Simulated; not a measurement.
Group exchange: C3H9AlS + CH2O2 → C2H7AlS + C2H4O2

Species: C3H9AlS `C[CH](C)[AlH][SH]`, singlet; CH2O2 (formic acid) `O=CO`, singlet; C2H7AlS `C[CH2][AlH][SH]`, singlet; C2H4O2 (methyl formate) `COC=O`, singlet. The partners trade CH3 for H: C–CH3 and O–H bonds give way to C–H and O–CH3.

Shapes, held fixed at every level: PBE0-D4/def2-TZVP. Flexible molecules stand in one conformer, not always the lowest. Programs: an electronic-structure code. The zero-point and thermal change to 298 K, harmonic and unscaled (PBE0-D4/def2-TZVP), is -0.2 kJ/mol.

```csv
level,kind,ΔH(298 K) (kJ/mol),less CCSD(T)/CBS estimate,core time (sum over the molecules)
PBE-D4/def2-TZVPP,GGA,+31.8,-0.4,36 s
B3LYP-D4/def2-TZVPP,global hybrid,+26.8,-5.4,67 s
r2SCAN0-D4/def2-TZVPP,global hybrid,+30.6,-1.6,71 s
wB97X-V/def2-TZVPP,range-separated hybrid,+27.5,-4.7,1.8 min
B2PLYP/def2-TZVPP,double hybrid,+26.5,-5.7,74 s
MP2/def2-SVP,perturbation theory,+37.2,+5.0,–
CCSD/def2-SVP,coupled cluster or CI,+30.8,-1.4,–
CCSD(T)/CBS estimate,coupled cluster or CI,+32.2,0.0,1.5 h
```

The highest level, CCSD(T)/CBS estimate, gives ΔH(298 K) = +32.2 kJ/mol; the levels span +26.5 to +37.2. The column of differences is taken from that level and isn't an error. No measured value is set beside it here. The CBS estimate extrapolates MP2 from def2-TZVPP and def2-QZVPP and adds CCSD(T) − MP2 in the triple-zeta set, cores frozen. Core time is wall time times threads, on shared x86 and Arm servers, and rough.

Time and hardware: 28 of the runs behind this (inputs of 5 to 14 atoms) took 1.2 s to 6.4 min of wall time each (median 7.3 s), on 2 to 4 threads of AMD EPYC or Arm Neoverse V1 (where recorded). Of these: PBE-D4/def2-TZVPP single point (4 runs), 1.4 to 7 s each; PBE0-D4/def2-TZVP vibrational analysis (4 runs), 51 s to 6.4 min each. The times give a sense of scale, and aren't a controlled comparison. Some hosts were shared, and the program was a development build.
